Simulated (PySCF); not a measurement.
The same groups moved round the core (quinoline boryl+boryl). Gas-phase values, no solvent. One relaxed conformer stands for each flexible species; it need not be the lowest. Strings in code marks are SMILES.

The four lowest singlet excitations (Tamm–Dancoff). These are PBE-D3(BJ)/def2-TZVP // PBE-D3(BJ)/def2-SVP (PySCF) values and carry that method's errors. Excitations are Tamm–Dancoff values on a coarser integration grid. The basis has no diffuse functions, so Rydberg states are missing or too high.

```json
[
 {"state": "S1", "energy (eV)": "2.20", "wavelength (nm)": "563", "oscillator strength": "0.000"},
 {"state": "S2", "energy (eV)": "3.06", "wavelength (nm)": "406", "oscillator strength": "0.000"},
 {"state": "S3", "energy (eV)": "3.30", "wavelength (nm)": "376", "oscillator strength": "0.047"},
 {"state": "S4", "energy (eV)": "3.79", "wavelength (nm)": "327", "oscillator strength": "0.178"}
]
```

Task: Identify which member gives these states.
A) `Bc1ccc2cccc(B)c2n1`
B) `Bc1ccc2c(B)ccnc2c1`
C) `Bc1cc(B)c2ccccc2n1`
D) `Bc1cc(B)c2ncccc2c1`

Result: A, `Bc1ccc2cccc(B)c2n1`
